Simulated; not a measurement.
Species: Xe IV. Configuration: [Kr] 4d10 5s2 5p2 6p1 (not the ground configuration). Method: scalar-relativistic Kohn-Sham, PBEsol, spin-polarised, spherical densities, point nucleus; open shells are filled with parallel spins first (spin-orbit coupling, left out, can overturn this in heavy ions); computed with a radial shooting solver on a logarithmic mesh with Libxc functionals.

Local quantities along the radius. ELF = 1/(1 + alpha^2) is the electron localisation function; alpha = (tau - tau_W)/tau_unif compares the Pauli kinetic energy density with that of the uniform gas (summed over spins); -r V(r) is the screened charge that the Kohn-Sham potential of spin up presents (atomic units); r v_xc is r times the local exchange-correlation potential of spin up (hartree bohr); s = |grad rho|/(2 (3 pi^2)^(1/3) rho^(4/3)) is the reduced gradient. tau is taken from the large components.

| r (bohr) | ELF | alpha | -r V(r) | r v_xc | s |
|---|---|---|---|---|---|
| 0.001982 | 0.999 | 0.02492 | 53.47 | -0.1236 | 0.6004 |
| 0.002308 | 0.999 | 0.02586 | 53.38 | -0.1371 | 0.5754 |
| 0.002665 | 0.999 | 0.02705 | 53.27 | -0.1516 | 0.5564 |
| 0.003103 | 0.999 | 0.02871 | 53.15 | -0.1689 | 0.5409 |
| 0.003612 | 0.999 | 0.03089 | 53.00 | -0.1882 | 0.5298 |
| 0.004205 | 0.999 | 0.03374 | 52.83 | -0.2097 | 0.5229 |
| 0.004895 | 0.999 | 0.03749 | 52.64 | -0.2333 | 0.5201 |
| 0.005699 | 0.998 | 0.04248 | 52.41 | -0.2590 | 0.5214 |
| 0.006634 | 0.998 | 0.04920 | 52.15 | -0.2867 | 0.5269 |
| 0.007723 | 0.997 | 0.05841 | 51.85 | -0.3160 | 0.5367 |
| 0.008991 | 0.995 | 0.07132 | 51.51 | -0.3465 | 0.5512 |
| 0.01047 | 0.992 | 0.08990 | 51.11 | -0.3775 | 0.5707 |
| 0.01219 | 0.986 | 0.1173 | 50.66 | -0.4081 | 0.5953 |
| 0.01419 | 0.975 | 0.1592 | 50.15 | -0.4373 | 0.6250 |
| 0.01638 | 0.954 | 0.2203 | 49.60 | -0.4626 | 0.6568 |
| 0.01907 | 0.906 | 0.3218 | 48.95 | -0.4855 | 0.6911 |
| 0.0222 | 0.811 | 0.4831 | 48.22 | -0.5039 | 0.7191 |
| 0.02585 | 0.654 | 0.7274 | 47.40 | -0.5178 | 0.7267 |
| 0.03009 | 0.476 | 1.050 | 46.48 | -0.5290 | 0.6933 |
| 0.03503 | 0.353 | 1.354 | 45.45 | -0.5424 | 0.6026 |
| 0.04078 | 0.320 | 1.458 | 44.33 | -0.5684 | 0.4698 |
| 0.04748 | 0.378 | 1.284 | 43.10 | -0.6181 | 0.3483 |
| 0.05527 | 0.508 | 0.9839 | 41.77 | -0.6884 | 0.2867 |
| 0.06434 | 0.649 | 0.7359 | 40.31 | -0.7630 | 0.2907 |
| 0.07491 | 0.735 | 0.6009 | 38.72 | -0.8278 | 0.3395 |
| 0.0872 | 0.748 | 0.5812 | 37.01 | -0.8730 | 0.4107 |
| 0.1015 | 0.676 | 0.6919 | 35.18 | -0.8931 | 0.4822 |
| 0.1172 | 0.525 | 0.9507 | 33.35 | -0.8915 | 0.5162 |
| 0.1365 | 0.365 | 1.319 | 31.32 | -0.8850 | 0.4644 |
| 0.1589 | 0.330 | 1.425 | 29.23 | -0.9151 | 0.3262 |
| 0.185 | 0.447 | 1.112 | 27.11 | -1.008 | 0.2245 |
| 0.2153 | 0.631 | 0.7654 | 24.96 | -1.112 | 0.2358 |
| 0.2507 | 0.744 | 0.5863 | 22.81 | -1.186 | 0.3290 |
| 0.2919 | 0.754 | 0.5712 | 20.71 | -1.196 | 0.4691 |
| 0.3398 | 0.624 | 0.7770 | 18.68 | -1.132 | 0.6292 |
| 0.3955 | 0.330 | 1.424 | 16.69 | -1.020 | 0.7007 |
| 0.4605 | 0.192 | 2.052 | 14.79 | -0.9473 | 0.4748 |
| 0.5361 | 0.346 | 1.376 | 13.08 | -1.069 | 0.2074 |
| 0.6241 | 0.650 | 0.7336 | 11.43 | -1.188 | 0.2162 |
| 0.7265 | 0.765 | 0.5542 | 9.898 | -1.261 | 0.3507 |
| 0.839 | 0.740 | 0.5926 | 8.602 | -1.252 | 0.5065 |
| 0.9768 | 0.608 | 0.8023 | 7.443 | -1.171 | 0.6762 |
| 1.137 | 0.410 | 1.199 | 6.507 | -1.062 | 0.8045 |
| 1.324 | 0.300 | 1.526 | 5.799 | -0.9887 | 0.8199 |
| 1.541 | 0.365 | 1.319 | 5.305 | -0.9887 | 0.7815 |
| 1.794 | 0.550 | 0.9038 | 4.934 | -0.9936 | 0.8701 |
| 2.089 | 0.619 | 0.7841 | 4.603 | -0.9367 | 1.154 |
| 2.431 | 0.344 | 1.382 | 4.273 | -0.7990 | 1.581 |
| 2.831 | 0.068 | 3.694 | 3.983 | -0.6503 | 1.771 |
| 3.295 | 0.047 | 4.500 | 3.777 | -0.5560 | 1.126 |
| 3.836 | 0.180 | 2.135 | 3.854 | -0.7237 | 0.8158 |
| 4.466 | 0.407 | 1.206 | 3.827 | -0.7623 | 1.309 |
| 5.158 | 0.416 | 1.184 | 3.619 | -0.5922 | 2.220 |
| 6.004 | 0.253 | 1.717 | 3.461 | -0.4531 | 3.805 |
| 6.99 | 0.082 | 3.340 | 3.419 | -0.4169 | 6.936 |
| 8.138 | 0.013 | 8.685 | 3.324 | -0.3238 | 14.22 |
| 9.473 | 0.001 | 31.23 | 3.184 | -0.1843 | 33.44 |

On this mesh the ELF has minima near r = 0.041, 0.16, 0.46, 1.3, 3.3 bohr, which separate the shells, and maxima near 0.0011 (1.00), 0.087 (0.75), 0.29 (0.75), 0.73 (0.77), 2.1 (0.62), 5.2 (0.42).

The calculation behind this needed 0.27 s (wall time) on one thread (processor not recorded).
